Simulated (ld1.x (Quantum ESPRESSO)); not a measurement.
**Logarithmic derivatives: oxygen (O), RRKJ**

ld1.x (Quantum ESPRESSO) 7.5 input, shortened:

```
&input
   title='O', zed=8., rel=1, dft='PBESOL', iswitch=3,
   config='[He] 2s2 2p4'
 /
 &inputp
   pseudotype=2, tm=.false., rho0=0.001, lloc=0,
   nlcc=.true., rcore=0.65
 /
2
2P  2  1   4.00   0.00  1.25  1.25  0.0
2S  1  0   2.00   0.00  0.65  0.65  0.0
 &test
   configts(1)='2s2 2p4'
 /
```

The phase is arctan(r·u′/u) with u = r·R(r), unwrapped; energies in Ry, scanned from -4 to 5 Ry. A pole is an energy at which the radial function vanishes at the test radius. The pseudo phase is shifted by a multiple of π to meet the all-electron one at the reference energy, and phase errors are pseudo minus all-electron; the curves can meet again beyond the range given. Levels narrower than the energy grid can be missing from the lists of poles.

```
channel  radius (bohr)  reference energy (Ry)  poles, all-electron  poles, pseudo  unbroken range about the reference energy with phases within 0.05 rad  phase error 1 Ry above the reference energy (rad)
      s           1.35                  -1.75                 1.16           1.15                                                        the whole range                                             -0.000
      p           1.35                  -0.66                 1.70           1.74                                                        the whole range                                             +0.002
```

Phases in the s channel:

```
E (Ry)  all-electron  pseudo
 -4.00         0.880   0.880
 -3.52         0.716   0.715
 -3.04         0.442   0.441
 -2.56        -0.000  -0.001
 -2.08        -0.530  -0.530
 -1.60        -0.929  -0.929
 -1.12        -1.171  -1.171
 -0.64        -1.319  -1.319
 -0.16        -1.416  -1.417
  0.32        -1.486  -1.486
  0.80        -1.538  -1.540
  1.28        -1.581  -1.582
  1.76        -1.616  -1.618
  2.24        -1.647  -1.649
  2.72        -1.675  -1.678
  3.20        -1.701  -1.705
  3.68        -1.727  -1.731
  4.16        -1.752  -1.757
  4.64        -1.779  -1.785
```

Time and hardware: the run behind this took 1.5 s (wall time) on one thread (processor not recorded).
